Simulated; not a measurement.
The nuclear charge of the bismuth ion Bi+ is varied continuously with 82 electrons held in [Hg] 6p2. Calculated with a radial shooting solver on a logarithmic mesh with Libxc functionals: scalar-relativistic Kohn-Sham, PBE, spin-polarised, spherical densities, finite nucleus; open shells are filled with parallel spins first (spin-orbit coupling, left out, can overturn this in heavy ions); Fermi nuclear charge, rms radius 5.5211 fm. By the Hellmann-Feynman theorem dE/dZ = E(electron-nucleus)/Z, the electronic potential at the nucleus (averaged over a nucleus of fixed radius). The scalar-relativistic energy here is not variational (the density holds large components alone), so the two differ by a part that grows with Z.

Z     E (hartree)  E(electron-nucleus)/Z (hartree)  HOMO  e(HOMO) (eV)  <r> HOMO (bohr)
82.5  -21198.4538                         -641.590    6p        -7.739            3.008
82.6  -21263.3121                         -642.818    6p        -8.562            2.957
82.7  -21328.2964                         -644.047    6p        -9.404            2.909
82.8  -21393.4066                         -645.277    6p       -10.265            2.865
82.9  -21458.6430                         -646.508    6p       -11.143            2.822
83    -21524.0055                         -647.739    6p       -12.038            2.782
83.1  -21589.4943                         -648.971    6p       -12.950            2.744
83.2  -21655.1096                         -650.205    6p       -13.879            2.708
83.3  -21720.8513                         -651.439    6p       -14.824            2.674
83.4  -21786.7196                         -652.674    6p       -15.784            2.641
83.5  -21852.7146                         -653.910    6p       -16.760            2.610
83.6  -21918.8365                         -655.147    6p       -17.751            2.579
83.7  -21985.0852                         -656.385    6p       -18.757            2.550
83.8  -22051.4610                         -657.624    6p       -19.778            2.522
83.9  -22117.9640                         -658.864    6p       -20.813            2.495
84    -22184.5942                         -660.105    6p       -21.862            2.470

The central difference of E at Z = 83 is -654.257 hartree, to compare with the third column; the second derivative is -12.6 hartree.

Run times: 16 timed runs behind this needed 0.28 to 0.3 s of wall time each (median 0.28 s), on one thread (processor not recorded).
